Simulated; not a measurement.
Reactions of CH6BClSi2, SMILES `ClB[SiH]1C[SiH2]1`.

Program: an electronic-structure code. Geometries: PBE0-D4/def2-TZVP. ΔE: electronic, gas phase. CCSD(T)/CBS is the MP2 limit (def2-TZVPP, def2-QZVPP) plus CCSD(T) − MP2 in def2-TZVPP, frozen cores. This one scheme is used for every species, atoms too. DFT in def2-TZVPP. B3LYP here is the variant with VWN-RPA as its local correlation; programs differ in this. Open shells (•) are unrestricted, without spin–orbit coupling. Spin–orbit coupling would lower the free atoms: a little for B, C, Cl, Si. One conformer a species, not always the lowest. Close contacts that the SMILES don't draw, and that count in the energies: B···O 1.69 Å in `OCBBCl`; H···Si 1.63 Å in `O[SiH]1C[SiH2]1`; H···Si 1.64 Å in `OC[SiH]1C[SiH2]1`.

| reaction | r2SCAN-D4 (kcal/mol) | B3LYP-D4 (kcal/mol) | PBE0-D4 (kcal/mol) | CCSD(T)/CBS(def2) (kcal/mol) |
| --- | --- | --- | --- | --- |
| `ClB[SiH]1C[SiH2]1` + `OCBCl` → `OCBBCl` + `Cl[SiH]1C[SiH2]1` | 8.4 | 9.2 | 8.6 | 7.7 |
| `ClB[SiH]1C[SiH2]1` + H₂O → `OB[SiH]1C[SiH2]1` + HCl | -7.8 | -8.9 | -7.6 | -7.6 |
| `ClB[SiH]1C[SiH2]1` + HCl → `ClBCl` + `C1[SiH2][SiH2]1` | -19.3 | -19.7 | -18.7 | -19.6 |
| `ClB[SiH]1C[SiH2]1` → B• + C• + Cl• + 6 H• + 2 Si• | 881.6 | 870.2 | 876.8 | 869.6 |
| `ClB[SiH]1C[SiH2]1` + H₂O → `O[SiH]1C[SiH2]1` + `BCl` | -9.5 | -12.6 | -8.8 | -11.5 |
| `ClB[SiH]1C[SiH2]1` + CH₃OH → `OC[SiH]1C[SiH2]1` + `BCl` | 13.9 | 11.1 | 12.8 | 11.8 |
| `ClB[SiH]1C[SiH2]1` + NH₃ → `N[SiH]1C[SiH2]1` + `BCl` | -5.5 | -7.5 | -5.1 | -7.4 |
| `ClB[SiH]1C[SiH2]1` + H₂S → `S[SiH]1C[SiH2]1` + `BCl` | -10.6 | -11.6 | -10.8 | -12.2 |
| `ClB[SiH]1C[SiH2]1` + H₂ → `C1[SiH2][SiH2]1` + `BCl` | -0.2 | -2.5 | -1.0 | -2.8 |
| `ClB[SiH]1C[SiH2]1` + NH₃ → `NBCl` + `C1[SiH2][SiH2]1` | -30.5 | -31.8 | -30.2 | -30.9 |

Largest T1 diagnostic: 0.015, for `ClB[SiH]1C[SiH2]1`.

Wall-clock times of runs on species here (2 to 13 atoms): PBE0-D4/def2-TZVPP single point (19 runs), 0.05 to 4.8 s each; B3LYP-D4/def2-TZVPP single point (19 runs), 0.1 to 7.5 s each; MP2/def2-QZVPP single point (11 runs), 14 to 38 s each; CCSD(T)/def2-TZVPP single point (19 runs), 0.1 s to 4.6 min each. They ran on 2 to 4 threads of various AMD EPYC, Arm Neoverse and Intel Xeon processors (where recorded). Some hosts were shared with other jobs. The program was a development build.
